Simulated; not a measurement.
Exchange energies: the exact (Fock) value of the Kohn-Sham orbitals and density-functional approximations, in hartree. Species: No+ [Rn] 5f14 7s1; Ca+ [Ar] 4s1; Cu+ [Ar] 3d10; Bi [Hg] 6p3. All-electron calculation, non-relativistic Kohn-Sham, r2SCAN, spin-polarised, spherical densities, point nucleus; meta-GGA in the generalised Kohn-Sham scheme. Program: a radial shooting solver on a logarithmic mesh with Libxc functionals. Every spin shell is full or empty, so the densities are truly spherical. Functionals are evaluated on that one density, not self-consistently.

| functional | No+ | Ca+ | Cu+ | Bi |
|---|---|---|---|---|
| exact | -511.714 | -35.0988 | -65.5349 | -366.194 |
| LDA | -494.47 | -32.495 | -61.771 | -352.40 |
| OPTX | -523.03 | -35.147 | -66.205 | -373.17 |
| WC | -509.01 | -34.582 | -65.057 | -363.85 |
| TPSS | -509.39 | -35.147 | -65.768 | -364.51 |
| SCAN | -511.81 | -35.196 | -65.855 | -366.32 |
| r2SCAN | -510.65 | -35.096 | -65.700 | -365.47 |
| MS2 | -508.39 | -35.096 | -65.518 | -363.67 |
| MVS | -512.02 | -35.033 | -65.701 | -366.45 |

Time and hardware: 4 timed runs behind this took 0.14 to 0.32 s of wall time each, on one thread (processor not recorded).
